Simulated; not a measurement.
Values are calculated unless marked as measured or tabulated.
Pb4+, configuration [Xe] 4f14 5d10. Code: a radial shooting solver on a logarithmic mesh with Libxc functionals. Model: Dirac Kohn-Sham, SOGGA, spin-unpolarised, spherical densities, point nucleus.

Unscreened Slater integrals over Kohn-Sham orbitals (eV). Large and small components are both included.

\begin{tabular}{lr}
integral & value \\ \hline
F0(5d5/2,5d5/2) & 19.234 \\
F2(5d5/2,5d5/2) & 10.118 \\
F4(5d5/2,5d5/2) & 6.7746 \\
F0(5d5/2,5d3/2) & 19.527 \\
F2(5d5/2,5d3/2) & 10.262 \\
G2(5d5/2,5d3/2) & 10.245 \\
G4(5d5/2,5d3/2) & 6.8623 \\
F0(5d5/2,5p3/2) & 21.320 \\
F2(5d5/2,5p3/2) & 10.880 \\
G1(5d5/2,5p3/2) & 13.388 \\
G3(5d5/2,5p3/2) & 8.3408 \\
F0(5d5/2,5p1/2) & 21.978 \\
G3(5d5/2,5p1/2) & 7.6527 \\
F0(5d3/2,5d3/2) & 19.836 \\
F2(5d3/2,5d3/2) & 10.432 \\
F0(5d3/2,5p3/2) & 21.743 \\
F2(5d3/2,5p3/2) & 11.220 \\
G1(5d3/2,5p3/2) & 14.001 \\
G3(5d3/2,5p3/2) & 8.7253 \\
F0(5d3/2,5p1/2) & 22.455 \\
G1(5d3/2,5p1/2) & 13.058 \\
F0(5p3/2,5p3/2) & 24.420 \\
F2(5p3/2,5p3/2) & 13.173 \\
F0(5p3/2,5p1/2) & 25.511 \\
G2(5p3/2,5p1/2) & 13.319 \\
F0(5p1/2,5p1/2) & 26.829 \\
\end{tabular}

Run time: the calculation behind this took 0.23 s on one thread (processor not recorded).
